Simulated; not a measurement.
HFOSi, SMILES `O[Si]F` (charge 0, multiplicity 3).

Cartesian coordinates (Å):
```xyz
4

O     -0.9084     0.1455     0.3700
Si     0.5684     0.5999    -0.2025
F      1.7924    -0.3999     0.0848
H     -1.4524    -0.3455    -0.2522
```
Charge 0, spin multiplicity 3.

Frozen-core energies in 6-31g from the program at a geometry from PBE0-D3(BJ)/def2-TZVP; the HF reference has <S^2> = 2.00 and the T1 diagnostic is 0.017.

```json
[
 {"level": "HF", "energy (Ha)": "-463.68338"},
 {"level": "MP2", "energy (Ha)": "-463.95980"},
 {"level": "CCSD", "energy (Ha)": "-463.96418"}
]
```

Task: Estimate the energies of CCSD(T) and CCSDT(Q), and give each level's difference from CCSDT(Q).

Result: 
```
level     energy (Ha)  difference from CCSDT(Q) (mHa)
--------  -----------  ------------------------------
MP2        -463.95980                           10.08
CCSD       -463.96418                            5.70
CCSD(T)    -463.96844                            1.44
CCSDT(Q)   -463.96988                            0.00
```
